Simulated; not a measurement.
Conjugated oligomer family: binding per atom (eV) at several levels, gas phase, relaxed structures. Binding counts from free atoms in the multiplicity of their measured ground term, without zero-point energy. A dash marks a value that wasn't run or was left out as unsound. The structures are stationary points that may keep the symmetry of their start.

| species | state | geometry | PBE-D4/def2-SVP | r2SCAN-D4/def2-SVP | PBE0-D4/def2-SVP |
| --- | --- | --- | --- | --- | --- |
| FC(F)(F)c1ccc(-c2ccc(-c3ccc(-c4ccc(-c5ccc(-c6ccc(C(F)(F)F)nc6)nc5)nc4)nc3)nc2)nc1 | singlet | r2SCAN-D4/def2-SVP | 5.66 | 5.41 | 5.49 |
| COc1ccc(-c2ccc(-c3ccc(-c4ccc(-c5ccc(-c6ccc(C(F)=C(F)F)cc6)o5)o4)o3)o2)cc1 | singlet | r2SCAN-D4/def2-SVP | 5.61 | 5.39 | 5.44 |
| C32H18Se8 | singlet | r2SCAN-D4/def2-SVP | 5.38 | 5.17 | 5.23 |
| C34H34O8S4Si2 | singlet | PBE-D4/def2-SVP | 5.00 | 4.83 | 4.87 |
| C[Si](C)(C)C#CC#Cc1ccc(C#Cc2ccc(C#Cc3ccc(C#Cc4ccc(C#C[Si](C)(C)C)cc4)cc3)cc2)cc1 | singlet | PBE-D4/def2-SVP | 5.35 | – | 5.24 |
| c1cc2sc(-c3cc4sc(-c5cc6sc(-c7cc8sc(-c9cc%10sccc%10s9)cc8s7)cc6s5)cc4s3)cc2s1 | singlet | r2SCAN-D4/def2-SVP | 5.64 | 5.40 | 5.47 |
| CN(C)c1ccc(-c2ccc(-c3ccc(-c4ccc(-c5ccc(-c6ccc(C#N)cc6)cc5)cc4)cc3)cc2)cc1 | singlet | r2SCAN-D4/def2-SVP | 5.54 | 5.35 | 5.43 |
| CN(C)c1ccc(-c2ccc(-c3ccc(-c4ccc(C#N)[se]4)[se]3)[se]2)[se]1 | singlet | r2SCAN-D4/def2-SVP | 5.18 | – | 5.03 |
| FC(F)(F)c1ccc(-c2ccc(-c3ccc(-c4ccc(-c5ccc(-c6ccc(C(F)(F)F)cc6)cc5)cc4)cc3)cc2)cc1 | singlet | PBE-D4/def2-SVP | 5.64 | – | 5.50 |
| Sc1cc2sc(-c3cc4sc(-c5cc6sc(-c7cc8sc(S)cc8s7)cc6s5)cc4s3)cc2s1 | singlet | PBE-D4/def2-SVP | 5.48 | 5.24 | 5.31 |

Run times: 82 timed runs behind this (inputs of 39 to 82 atoms) needed 4.5 s to 4.4 min of wall time each (median 14 s), on one NVIDIA H100 GPU, with 2 to 5 threads of AMD EPYC 7R13. For example: PBE-D4/def2-SVP single point (31 runs, 39 to 82 atoms), 5.5 to 20 s each; PBE-D4/def2-SVP relaxation (4 runs, 44 to 82 atoms), 83 s to 2.9 min each. This isn't a like-for-like benchmark. The hosts and some GPUs were shared, so the times are rough. The program was a development build.
